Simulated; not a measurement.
**Molecular dynamics of CH$_{6}$BClSi**

The input (input.yaml):

```yaml
crystal:
  periodic: [false, false, false]
  atoms:
    - { symbol: C, position_ang: [-0.437344, 1.283717, -0.746739] }
    - { symbol: B, position_ang: [-0.44186, -0.260722, -0.423588] }
    - { symbol: Si, position_ang: [0.712262, -1.067481, 0.968734] }
    - { symbol: Cl, position_ang: [-1.5566, -1.304279, -1.375366] }
    - { symbol: H, position_ang: [0.58161, 1.613674, -1.012996] }
    - { symbol: H, position_ang: [-0.713329, 1.856635, 0.155737] }
    - { symbol: H, position_ang: [-1.117674, 1.574335, -1.559083] }
    - { symbol: H, position_ang: [0.545764, -2.496679, 1.081988] }
    - { symbol: H, position_ang: [0.412389, -0.464457, 2.248821] }
    - { symbol: H, position_ang: [2.098082, -0.786043, 0.665293] }
basis:
  gaussian: { orbitals: STO-3G }
hamiltonian:
  xc: b3lyp
md:
  timestep: 2.0
  n_steps: 120
  ensemble: nvt_langevin
  temperature: 500.0
  initial_velocities: maxwell_boltzmann
  seed: 378997
  friction: 0.005
```

Launched with:

```bash
$ dft run input.yaml --threads 1 --pin off --max-ram 2048MiB --backend cpu --events-out ev --progress --plain --runs-dir out
```

It starts from a relaxed structure.

Output, in part (one step line in 3, the closing report, with atoms numbered from 0):

```
md step     0: t =     0.00 fs  T =   450.0 K  F+E_penalty+E_count = -21963.91890613 eV  E_kin = 0.581670 eV  (21 SCF iters)
md step     3: t =     6.00 fs  T =   222.3 K  F+E_penalty+E_count = -21963.59822734 eV  E_kin = 0.287391 eV  (25 SCF iters)
md step     6: t =    12.00 fs  T =   250.3 K  F+E_penalty+E_count = -21963.54116564 eV  E_kin = 0.323581 eV  (25 SCF iters)
md step     9: t =    18.00 fs  T =   420.6 K  F+E_penalty+E_count = -21963.74053476 eV  E_kin = 0.543611 eV  (25 SCF iters)
md step    12: t =    24.00 fs  T =   359.0 K  F+E_penalty+E_count = -21963.56603975 eV  E_kin = 0.463979 eV  (25 SCF iters)
md step    15: t =    30.00 fs  T =   420.4 K  F+E_penalty+E_count = -21963.59442653 eV  E_kin = 0.543359 eV  (24 SCF iters)
md step    18: t =    36.00 fs  T =   379.0 K  F+E_penalty+E_count = -21963.55724956 eV  E_kin = 0.489855 eV  (25 SCF iters)
md step    21: t =    42.00 fs  T =   449.7 K  F+E_penalty+E_count = -21963.61700543 eV  E_kin = 0.581269 eV  (24 SCF iters)
md step    24: t =    48.00 fs  T =   385.4 K  F+E_penalty+E_count = -21963.56802530 eV  E_kin = 0.498201 eV  (24 SCF iters)
md step    27: t =    54.00 fs  T =   414.9 K  F+E_penalty+E_count = -21963.61390224 eV  E_kin = 0.536334 eV  (25 SCF iters)
md step    30: t =    60.00 fs  T =   478.6 K  F+E_penalty+E_count = -21963.58882024 eV  E_kin = 0.618683 eV  (25 SCF iters)
md step    33: t =    66.00 fs  T =   368.2 K  F+E_penalty+E_count = -21963.45907295 eV  E_kin = 0.475896 eV  (25 SCF iters)
md step    36: t =    72.00 fs  T =   350.9 K  F+E_penalty+E_count = -21963.39340836 eV  E_kin = 0.453523 eV  (25 SCF iters)
md step    39: t =    78.00 fs  T =   428.7 K  F+E_penalty+E_count = -21963.54691148 eV  E_kin = 0.554113 eV  (25 SCF iters)
md step    42: t =    84.00 fs  T =   348.9 K  F+E_penalty+E_count = -21963.52866905 eV  E_kin = 0.450994 eV  (25 SCF iters)
md step    45: t =    90.00 fs  T =   293.1 K  F+E_penalty+E_count = -21963.43699683 eV  E_kin = 0.378803 eV  (25 SCF iters)
md step    48: t =    96.00 fs  T =   475.8 K  F+E_penalty+E_count = -21963.62906872 eV  E_kin = 0.615074 eV  (25 SCF iters)
md step    51: t =   102.00 fs  T =   446.3 K  F+E_penalty+E_count = -21963.46473381 eV  E_kin = 0.576852 eV  (25 SCF iters)
md step    54: t =   108.00 fs  T =   469.8 K  F+E_penalty+E_count = -21963.55443064 eV  E_kin = 0.607218 eV  (24 SCF iters)
md step    57: t =   114.00 fs  T =   418.4 K  F+E_penalty+E_count = -21963.54154823 eV  E_kin = 0.540804 eV  (25 SCF iters)
md step    60: t =   120.00 fs  T =   465.4 K  F+E_penalty+E_count = -21963.53321600 eV  E_kin = 0.601540 eV  (25 SCF iters)
md step    63: t =   126.00 fs  T =   396.5 K  F+E_penalty+E_count = -21963.45572687 eV  E_kin = 0.512466 eV  (25 SCF iters)
md step    66: t =   132.00 fs  T =   467.4 K  F+E_penalty+E_count = -21963.55199688 eV  E_kin = 0.604104 eV  (25 SCF iters)
md step    69: t =   138.00 fs  T =   344.1 K  F+E_penalty+E_count = -21963.37776523 eV  E_kin = 0.444823 eV  (25 SCF iters)
md step    72: t =   144.00 fs  T =   479.5 K  F+E_penalty+E_count = -21963.46352294 eV  E_kin = 0.619836 eV  (25 SCF iters)
md step    75: t =   150.00 fs  T =   539.2 K  F+E_penalty+E_count = -21963.46126718 eV  E_kin = 0.696944 eV  (25 SCF iters)
md step    78: t =   156.00 fs  T =   539.7 K  F+E_penalty+E_count = -21963.42420679 eV  E_kin = 0.697578 eV  (25 SCF iters)
md step    81: t =   162.00 fs  T =   568.4 K  F+E_penalty+E_count = -21963.54123697 eV  E_kin = 0.734718 eV  (25 SCF iters)
md step    84: t =   168.00 fs  T =   303.1 K  F+E_penalty+E_count = -21963.12780890 eV  E_kin = 0.391762 eV  (25 SCF iters)
md step    87: t =   174.00 fs  T =   716.8 K  F+E_penalty+E_count = -21963.61459464 eV  E_kin = 0.926496 eV  (24 SCF iters)
md step    90: t =   180.00 fs  T =   486.0 K  F+E_penalty+E_count = -21963.38504271 eV  E_kin = 0.628221 eV  (25 SCF iters)
md step    93: t =   186.00 fs  T =   383.2 K  F+E_penalty+E_count = -21963.35993447 eV  E_kin = 0.495357 eV  (25 SCF iters)
md step    96: t =   192.00 fs  T =   462.9 K  F+E_penalty+E_count = -21963.40009227 eV  E_kin = 0.598349 eV  (25 SCF iters)
md step    99: t =   198.00 fs  T =   463.8 K  F+E_penalty+E_count = -21963.40392830 eV  E_kin = 0.599536 eV  (25 SCF iters)
md step   102: t =   204.00 fs  T =   496.1 K  F+E_penalty+E_count = -21963.49400090 eV  E_kin = 0.641308 eV  (25 SCF iters)
md step   105: t =   210.00 fs  T =   615.0 K  F+E_penalty+E_count = -21963.59307648 eV  E_kin = 0.794918 eV  (25 SCF iters)
md step   108: t =   216.00 fs  T =   553.5 K  F+E_penalty+E_count = -21963.63856859 eV  E_kin = 0.715480 eV  (25 SCF iters)
md step   111: t =   222.00 fs  T =   452.8 K  F+E_penalty+E_count = -21963.48403126 eV  E_kin = 0.585289 eV  (25 SCF iters)
md step   114: t =   228.00 fs  T =   467.0 K  F+E_penalty+E_count = -21963.43797014 eV  E_kin = 0.603675 eV  (25 SCF iters)
md step   117: t =   234.00 fs  T =   388.2 K  F+E_penalty+E_count = -21963.44382093 eV  E_kin = 0.501761 eV  (25 SCF iters)
md step   120: t =   240.00 fs  T =   426.5 K  F+E_penalty+E_count = -21963.44177855 eV  E_kin = 0.551311 eV  (22 SCF iters)
Total energy: -21963.44197501 eV, -807.1416052258 hartree
Atom 0 at     1.193917     0.870458    -1.046193 Å, force     0.321807    -0.380302     1.067766 eV/Å
Atom 1 at     0.277978    -0.328591    -0.559941 Å, force    -0.192159    -0.278075     1.208125 eV/Å
Atom 2 at     0.333902    -0.700617     1.461082 Å, force    -1.119896    -0.305111    -0.795013 eV/Å
Atom 3 at    -0.809506    -1.345598    -1.589105 Å, force     0.407247     0.459009    -0.039476 eV/Å
Atom 4 at     2.224779     0.445115    -0.879407 Å, force    -0.477842     0.967750     0.283270 eV/Å
Atom 5 at     0.994561     1.797158    -0.449536 Å, force     0.623209    -0.884974     0.328218 eV/Å
Atom 6 at     1.196991     1.250217    -2.042717 Å, force    -0.460617    -0.223473    -1.747433 eV/Å
Atom 7 at    -0.332381     0.454116     1.992853 Å, force    -0.014804     0.364291     0.216386 eV/Å
Atom 8 at     1.695337    -0.654905     1.990535 Å, force    -0.395916    -0.414608    -0.091195 eV/Å
Atom 9 at    -0.566685    -1.819299     1.916600 Å, force     1.308970     0.695493    -0.430648 eV/Å
Dipole moment:     0.305546     0.180355     0.148699 e Å
```

All steps were run. A step of 2 fs is long for free X–H stretches (periods near 10 fs) and can bias their spread and the temperature. A run of 0.24 ps of so small a system gives no equilibrium averages. Limits of this set-up: minimal basis.

The same pairs are bonded in the first frame and the last. Pairs count as bonded within 1.25 times the sum of covalent radii (0.12 Å more for H–H).

Last frame:

```xyz
10
Properties=species:S:1:pos:R:3
C 1.194 0.871 -1.046
B 0.278 -0.329 -0.560
Si 0.334 -0.701 1.461
Cl -0.809 -1.346 -1.589
H 2.225 0.445 -0.879
H 0.995 1.797 -0.450
H 1.197 1.250 -2.043
H -0.332 0.454 1.993
H 1.695 -0.655 1.990
H -0.567 -1.819 1.917
```

Time of the run: 3.3 min on 1 thread of Arm Neoverse V2, with other jobs on the host, peak memory 0.09 GiB.
